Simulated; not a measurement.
Reaction (formal exchange of groups at a C–O bond): `BOC(C)F` + `BF` → `CC(F)BF` + `BO`

Calculated with an electronic-structure code (gas phase, PBE0-D4/def2-TZVP geometries, no zero-point term in ΔE). CCSD(T)/CBS is the MP2 limit (def2-TZVPP, def2-QZVPP) plus CCSD(T) − MP2 in def2-TZVPP, frozen cores. This one scheme is used for every species. DFT in def2-TZVPP. B3LYP here is the variant with VWN-RPA as its local correlation; programs differ in this. One conformer a species, not always the lowest.

```csv
level,ΔE (kJ/mol),difference from CCSD(T)/CBS
PBE-D4,-40.6,-3.3
r2SCAN-D4,-37.4,-0.1
PBE0-D4,-39.6,-2.3
B3LYP-D4,-35.8,1.5
ωB97X-V,-33.8,3.5
ωB97M-V,-37.4,-0.1
B2PLYP,-35.4,1.9
PBE,-41.3,-4.0
r2SCAN,-37.7,-0.4
PBE0,-40.2,-2.9
B3LYP,-36.8,0.5
HF/def2-TZVPP,-25.7,11.6
MP2/def2-TZVPP,-35.8,1.5
SCS-MP2/def2-TZVPP,-32.6,4.7
CCSD/def2-TZVPP,-34.6,2.7
CCSD(T)/def2-TZVPP,-34.0,3.3
HF/def2-QZVPP,-25.1,12.2
MP2/def2-QZVPP,-37.5,-0.2
SCS-MP2/def2-QZVPP,-34.6,2.7
HF/CBS(def2),-25.0,12.3
MP2/CBS(def2),-39.1,-1.8
CCSD/CBS(def2),-37.9,-0.6
CCSD(T)/CBS,-37.3,0
```

Largest T1 diagnostic among the species: 0.014.

In def2-TZVPP, CCSD(T) changes the Hartree–Fock value by −8.3 kJ/mol (the triples alone add +0.6 kJ/mol) and MP2 changes it by −10.1 kJ/mol.

CCSD(T)/CBS has its own doubt, a few kJ/mol and more with outer-core shells, so smaller differences from it don't rank the levels.

Wall times of runs on species here (4 to 11 atoms): PBE-D4/def2-TZVPP single point (4 runs), 0.4 to 1.6 s each; CCSD(T)/def2-TZVPP single point (4 runs), 0.8 to 92 s each. They ran on 2 to 4 threads of Arm Neoverse V2 (where recorded). Some hosts were shared with other jobs. The program was a development build.
